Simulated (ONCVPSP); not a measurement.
# Scattering properties, ONCV potential for thorium

```json
{
 "Element": "Th",
 "Generator": "ONCVPSP 4.0.1",
 "Type": "optimised norm-conserving Vanderbilt (ONCV)",
 "Functional": "PW91",
 "Relativity": "fully relativistic",
 "Frozen core": "[Xe] 4f14 5d10",
 "Valence charge": "12",
 "Reference configuration": "6s2 6p6 6d2 7s2",
 "Partial waves": "6s+7s: rc 2.35 bohr, ncon 5, nbas 9, qcut 4.5 1/bohr, 3 projectors, debl 1 Ha; 6p: rc 3.00 bohr, ncon 4, nbas 7, qcut 5.2 1/bohr, 3 projectors, debl 1.6 Ha; 6d: rc 3.05 bohr, ncon 4, nbas 7, qcut 3.6 1/bohr, 2 projectors, debl 2.1 Ha; f scattering state at 0.17 Ha: rc 3.30 bohr, ncon 3, nbas 7, qcut 3.5 1/bohr, 2 projectors, debl 1 Ha",
 "Local potential": "polynomial inside 1.65 bohr (lpopt 5, dvloc0 0 Ha)",
 "Core correction": "Teter function, fcfact 2.25, rcfact 1.15"
}
```

Open shells are filled in proportion to 2j + 1.

In the f channel the program set the typed energies aside and used -0.126, 0.874 Ha (j = l + 1/2; the other j can differ).

The phase is arctan(r·R′/R) of the radial function R(r), unwrapped; energies in Ha, scanned from -3 to 5 Ha. A pole is an energy at which the radial function vanishes at the test radius. The pseudo phase is shifted by a multiple of π to meet the all-electron one at the reference energy, and phase errors are pseudo minus all-electron; the curves can meet again beyond the range given. Levels narrower than the energy grid can be missing from the lists of poles.

Task: For each channel, where are the poles, and over which energies does the pseudopotential scatter like the atom?

Result:

```
channel  radius (bohr)  reference energy (Ha)  poles, all-electron      poles, pseudo  unbroken range about the reference energy with phases within 0.05 rad  phase error 1 Ha above the reference energy (rad)
      s           2.38                  -0.16          -1.40, 3.62  -1.40, 3.19, 3.63                                                              below 3.2                                             +0.000
   p3/2           3.05                  -0.78          -0.63, 2.27        -0.63, 2.27                                                              below 4.0                                             -0.000
   p1/2           3.05                  -1.07          -0.99, 1.82        -0.99, 1.82                                                        the whole range                                             -0.000
   d5/2           3.10                  -0.11           0.40, 3.33   0.40, 3.23, 4.71                                                              below 3.7                                             -0.002
   d3/2           3.10                  -0.13           0.34, 3.21   0.34, 3.15, 4.89                                                              below 3.8                                             -0.002
   f7/2           3.35                  -0.13    -0.08, 1.55, 4.21  -0.08, 1.50, 3.14                                                              below 1.8                                             -0.001
   f5/2           3.35                  -0.13    -0.11, 1.53, 4.18  -0.11, 1.49, 3.17                                                              below 1.9                                             -0.001
```

Note: no bound ghost flagged; GHOST(+) flagged for s at 87.1 eV, p3/2 at 140.2 eV, p1/2 at 160.4 eV.

Phases in the d3/2 channel:

```
E (Ha)  all-electron  pseudo
 -2.98         1.412   1.412
 -2.76         1.404   1.404
 -2.54         1.395   1.395
 -2.32         1.384   1.384
 -2.10         1.371   1.371
 -1.88         1.355   1.355
 -1.66         1.335   1.335
 -1.44         1.308   1.307
 -1.22         1.269   1.269
 -1.00         1.210   1.210
 -0.78         1.104   1.103
 -0.56         0.854   0.853
 -0.34        -0.007  -0.008
 -0.12        -1.089  -1.089
  0.10        -1.420  -1.420
  0.32        -1.563  -1.563
  0.54        -1.660  -1.661
  0.76        -1.756  -1.757
  0.98        -1.891  -1.893
  1.20        -2.181  -2.186
  1.42        -3.085  -3.095
  1.64        -4.066  -4.068
  1.86        -4.377  -4.377
  2.08        -4.505  -4.505
  2.30        -4.575  -4.576
  2.52        -4.622  -4.623
  2.74        -4.656  -4.658
  2.96        -4.684  -4.688
  3.18        -4.709  -4.715
  3.40        -4.732  -4.744
  3.62        -4.756  -4.780
  3.84        -4.783  -4.838
  4.06        -4.815  -5.001
  4.28        -4.860  -7.076
  4.50        -4.930  -7.717
  4.72        -5.073  -7.814
  4.94        -5.515  -7.863
```

Run time: the ONCVPSP run behind this took 10 s on one thread (processor not recorded).
